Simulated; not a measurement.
The hafnium ion Hf3+, configuration [Kr] 4d10 4f14 5s2 5p5.5 5d1 6s0.5 (fractional occupations, a model configuration). Method: scalar-relativistic Kohn-Sham, OLYP, spin-polarised, spherical densities, point nucleus; open shells are filled with parallel spins first (spin-orbit coupling, left out, can overturn this in heavy ions); computed with a radial shooting solver on a logarithmic mesh with Libxc functionals.

Unscreened Slater integrals over Kohn-Sham orbitals (hartree). They are taken over the spin-up orbitals.

F0(6s,6s): 0.32953
F0(6s,5d): 0.37661
G2(6s,5d): 0.10612
F0(6s,4f): 0.43049
G3(6s,4f): 0.017357
F0(6s,5p): 0.40265
G1(6s,5p): 0.037146
F0(5d,5d): 0.48465
F2(5d,5d): 0.25438
F4(5d,5d): 0.16838
F0(5d,4f): 0.61985
F2(5d,4f): 0.14912
F4(5d,4f): 0.071661
G1(5d,4f): 0.065348
G3(5d,4f): 0.054233
G5(5d,4f): 0.041589
F0(5d,5p): 0.55736
F2(5d,5p): 0.27190
G1(5d,5p): 0.32065
G3(5d,5p): 0.19814
F0(4f,4f): 1.3875
F2(4f,4f): 0.65847
F4(4f,4f): 0.41291
F6(4f,4f): 0.29700
F0(4f,5p): 0.83307
F2(4f,5p): 0.27361
G2(4f,5p): 0.13221
G4(4f,5p): 0.10387
F0(5p,5p): 0.68719
F2(5p,5p): 0.37149

Derived for the open shells (J is the average intra-shell exchange parameter used in DFT+U). 5p: J = F2/5 = 0.07430 hartree. 5d: Racah B = F2/49 - 5 F4/441 = 0.003282 hartree, C = 35 F4/441 = 0.01336 hartree, C/B = 4.07, F4/F2 = 0.662, J = (F2 + F4)/14 = 0.03020 hartree.

Cost: the run behind this took 0.37 s on one thread (processor not recorded).
